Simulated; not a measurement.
Q: The mean radii <r> (bohr) of the occupied orbitals of an atom or ion are listed with their occupations. All-electron calculation, non-relativistic Kohn-Sham, exchange-only PBE, spin-polarised, spherical densities, point nucleus. Program: a radial shooting solver on a logarithmic mesh with Libxc functionals.

| orbital | occ. | <r> |
|---|---|---|
| 1s up | 1 | 0.01644 |
| 1s down | 1 | 0.01644 |
| 2s up | 1 | 0.06867 |
| 2s down | 1 | 0.06867 |
| 2p up | 3 | 0.05791 |
| 2p down | 3 | 0.05791 |
| 3s up | 1 | 0.1678 |
| 3s down | 1 | 0.1677 |
| 3p up | 3 | 0.1588 |
| 3p down | 3 | 0.1588 |
| 3d up | 5 | 0.1373 |
| 3d down | 5 | 0.1373 |
| 4s up | 1 | 0.3223 |
| 4p up | 3 | 0.3169 |
| 4p down | 2 | 0.3169 |

Name the element and its charge. Open shells, if any, are filled with parallel spins first.

A: Z = 92, uranium, charge +58: U58+ in [Ar] 3d10 4s1 4p5. The 1s radius gives Z: for a bare nucleus <r> = 1.5/Z, 0.0163 bohr for Z = 92, and screening makes it slightly larger (0.01644 here). The occupations add up to 34, and the charge is Z minus that.

The calculation behind this took 0.16 s on one thread (processor not recorded).
